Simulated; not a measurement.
`F[SiH](Br)Br` and `F[SiH2][SiH](F)Br` differ in one atom or group.

PBE0-D4/def2-TZVP geometries, multiplicity 1. Each molecule was computed in one conformer, which needn't be the lowest.

Scalar relativity is left out up to krypton. Spin–orbit coupling is left out; it splits and shifts lone-pair levels of the heavy atoms by tenths of an eV.

| property | `F[SiH](Br)Br` |
| --- | --- |
| HOMO energy (PBE0/def2-TZVPP) / eV | -8.84 |
| HOMO energy (ωB97M-V/def2-TZVPP) / eV | -11.02 |
| HOMO energy (B3LYP/def2-TZVPP) / eV | -8.56 |
| size of the dipole moment (PBE/def2-TZVPP) / D | 0.87 |
| size of the dipole moment (B3LYP/def2-TZVPP) / D | 0.96 |
| HOMO–LUMO gap (ωB97M-V/def2-TZVPP) / eV | 12.48 |

What does the change do to each property? (Best estimate.)

Computed: 
```tsv
property	`F[SiH2][SiH](F)Br`	shift
HOMO energy (PBE0/def2-TZVPP) / eV	-8.27	0.57
HOMO energy (ωB97M-V/def2-TZVPP) / eV	-10.33	0.69
HOMO energy (B3LYP/def2-TZVPP) / eV	-8.06	0.50
size of the dipole moment (PBE/def2-TZVPP) / D	0.95	0.08
size of the dipole moment (B3LYP/def2-TZVPP) / D	1.07	0.11
HOMO–LUMO gap (ωB97M-V/def2-TZVPP) / eV	10.74	-1.74
```

With PBE0 the HOMO rises by 0.57 eV and the LUMO falls by 0.90 eV, so the gap narrows by about 1.47 eV. PBE moves the HOMO by 0.51 eV and ωB97M-V by 0.69 eV. The zero-point energy changes by 49.9 kJ/mol with +9 modes. Dipoles are sizes alone; their direction can turn.

Positive LUMOs are unbound, so they and the gaps depend on the basis.

B3LYP here is the variant with VWN-RPA as its local correlation; programs differ in this.

Wall-clock times of runs on species here (5 to 8 atoms): PBE0-D4/def2-TZVPP single point (2 runs), 1.2 to 1.9 s each; B97M-V/def2-TZVPP single point (2 runs), 3 to 4.6 s each; wB97M-V/def2-TZVPP single point (2 runs), 3.8 to 7 s each; PBE0-D4/def2-TZVP relaxation (2 runs), 9.5 to 15 s each; PBE0-D4/def2-TZVP vibrational analysis (2 runs), 50 to 58 s each. They ran on 4 threads of AMD EPYC 9R45 or Arm Neoverse V2. The hosts were shared with other jobs. The program was a development build.
